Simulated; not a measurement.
Consider the ligand exchange at the Si–O bond: `FCB(Cl)O[SiH3]` + `[OH][Al]([OH])[SH]` → `[OH][Al]([SH])[O][SiH3]` + `OB(Cl)CF`.

Calculated with an electronic-structure code (gas phase, PBE0-D4/def2-TZVP geometries, no zero-point term in ΔE). CCSD(T)/CBS is the MP2 limit (def2-TZVPP, def2-QZVPP) plus CCSD(T) − MP2 in def2-TZVPP, frozen cores. This one scheme is used for every species. Functionals use def2-TZVPP. Each species was taken in one conformer, which may not be the lowest.

**Question.** Is it downhill or uphill in electronic energy at CCSD(T)/CBS, and by how much? (An estimate is asked.)

**Answer.** The program gave: Downhill: ΔE = -0.11 eV.

**Question.** What do these levels give: r2SCAN-D4, PBE0-D4, ωB97X-V, ωB97M-V, B2PLYP, PBE, MP2/def2-TZVPP, CCSD(T)/def2-TZVPP, HF/def2-QZVPP, MP2/def2-QZVPP, HF/CBS(def2), CCSD/CBS(def2)? (Best estimate.)

**Answer.** The program gave: r2SCAN-D4 -0.14, PBE0-D4 -0.14, ωB97X-V -0.13, ωB97M-V -0.13, B2PLYP -0.14, PBE -0.14, MP2/def2-TZVPP -0.12, CCSD(T)/def2-TZVPP -0.14, HF/def2-QZVPP -0.19, MP2/def2-QZVPP -0.11, HF/CBS(def2) -0.19, CCSD/CBS(def2) -0.12 eV.

Largest T1 diagnostic among the species: 0.012.

In def2-TZVPP, CCSD(T) changes the Hartree–Fock value by +0.05 eV (the triples alone add +0.01 eV) and MP2 changes it by +0.06 eV.

Wall times of runs on species here (7 to 11 atoms): PBE0-D4/def2-TZVPP single point (4 runs), 3 to 6.5 s each; PBE0-D4/def2-TZVP vibrational analysis (2 runs), 2 to 2.4 min each. They ran on 2 to 4 threads of Arm Neoverse V2 (where recorded). Some hosts were shared, so the times are rough. The program was a development build.
